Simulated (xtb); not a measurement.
BiI2, charge +1, singlet, geometry from GFN2-xTB (such geometries of metal compounds can be far from the true shape).

xtb was given this input:
```
$ xtb mol.xyz --gfn 0 --chrg 1 --json

# file mol.xyz
3

Bi     0.86767310     0.43113642     0.27718616
I     -1.00884033     1.16616633    -1.52475723
I     -0.34996849    -1.84134224     1.09067324
```

Give the partial charges in atom order at the level GFN0-xTB (xtb).

Bi1 0.79, I2 0.11, I3 0.11

Predict the total energy from GFN0-xTB.

-7.9043 Eh

What HOMO-LUMO gap does GFN0-xTB give?

3.17 eV
